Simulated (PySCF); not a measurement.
**³³S chemical shifts**

[PySCF 2.14.0 with density-fitted response routines: geometry: GFN2-xTB; PBE0/pcSseg-1 with gauge-including orbitals; no solvent model; a single conformation; no relativistic terms; fast rotation and ring inversion assumed for equivalent nuclei]

Shieldings were converted by a linear fit to measured shifts: ³³S (scatter 33.3 ppm rms vs sulfate, solution or neat liquid). A few per cent of atoms miss by over 2 rms, more outside the fitted compound classes.

Problem. Give the ³³S shifts of `C=C/C=C/[Si@H]1OCCS1`, `CCC[P@H](=S)CSC`, `C[C@@]1(C=O)CC=C[SiH2]S1`.

Solution. 
| compound | environment | δ (ppm) |
| --- | --- | --- |
| C=C/C=C/[Si@H]1OCCS1 | sulfur bonded to C, Si, in a 5-membered ring | -449 |
| [CH3:1][CH2:2][CH2:3][P@H:4](=[S:5])[CH2:6][S:7][CH3:8] | S7: sulfide sulfur | -372 |
| [CH3:1][CH2:2][CH2:3][P@H:4](=[S:5])[CH2:6][S:7][CH3:8] | S5: sulfur bonded to P | -558 |
| C[C@@]1(C=O)CC=C[SiH2]S1 | sulfur bonded to C, Si, in a 6-membered ring | -437 |

Problem. Order these by ³³S shift, lowest first.
A. CC(=S)[C@@H]1OC=C[Si@H]1C
B. C=C1[SiH2]SC(C)(C)C1=O
C. CC1(C)S[SiH2]C=CC1=O
D. C/C=C\[C@H](F)[SiH2]SC[SiH3]
E. [SiH3]OC=C=S

Solution. D (-484 ppm, sulfur bonded to C, Si), B (-424 ppm, sulfur bonded to C, Si, in a 5-membered ring), C (-375 ppm, sulfur bonded to C, Si, in a 6-membered ring), A (393 ppm, thione sulfur), E (555 ppm, thione sulfur).

Run times: 8 timed runs behind this (PBE0/pcSseg-1 NMR shielding; inputs of 9 to 22 atoms) needed 9.7 s to 3 min of wall time each (median 1.7 min), on one thread of various AMD EPYC, Arm Neoverse and Intel Xeon processors. The hosts were shared with other jobs, which can slow a run.
